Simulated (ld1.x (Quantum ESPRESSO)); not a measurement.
Results of a calculation; reference values are marked as such.
## Hardness and transferability of assorted potentials

Generated with ld1.x 7.5 (TM, RRKJ, ultrasoft, PAW), atompaw 4.2 or ONCVPSP 4.0.1. The cutoff is in Ry: for ld1.x and atompaw files where the sum of valence levels is converged to 10 mRy in a Bessel basis, for ONCV files where the hardest occupied wave has 1 mHa per electron of residual kinetic energy. The error is the largest all-electron minus pseudo excitation energy over each file’s own test configurations (ionisations up to +4, promotions, holes and added fractions of an electron), all of which were solved. The labels leave out finer settings (local radius, basis sizes, second energies), which also bear on the numbers. Spin-polarised tests are not counted. The rows are a selection from randomly drawn settings: files with unsolved tests, undetermined cutoffs or missed reference levels are left out.

A true bound ghost makes a file unfit for plane-wave use even where its test errors are small: the radial tests pick states by their node count and pass the ghost by.

```csv
element,potential,cutoff (Ry),largest error (meV),bound ghosts
Si,"TM, BP86, scalar-relativistic, rc 1.70/1.75/1.60 (spd), local s, core correction yes, reference 3s2 3p2",15,+47,none
Ar,"TM, PBE, scalar-relativistic, rc 0.95/1.15/0.90 (spd), local d, core correction no, reference 3s2 3p6",90,+123,s
Po,"TM, PBEsol, scalar-relativistic, rc 1.40/2.00 (sp), local p, core correction yes, reference 6s2 6p4",70,-167,none
```

Q: Fill in the row for C: PAW, LDA (PZ), scalar-relativistic, rc 1.45/2.50 (sp), local smoothed, core correction yes, reference 2s2 2p1.

A: cutoff 12 Ry, largest error -14 meV, bound ghosts: none.

Q: Fill in the row for Al: RRKJ, PBE, scalar-relativistic, rc 1.45/2.18 (sp), local s, core correction yes, reference 3s2 3p0.

A: cutoff 35 Ry, largest error -34 meV, bound ghosts: none.

Q: Fill in the row for Ge: ultrasoft, LDA (PZ), scalar-relativistic, rc 1.85/2.15/1.95 (spd), local smoothed, core correction no, reference 4s2 4p2.

A: cutoff 8 Ry, largest error +221 meV, bound ghosts: d.

Timing: 6 timed runs behind this took 1 to 2.4 s of wall time each (median 1.5 s), on one thread (processor not recorded).
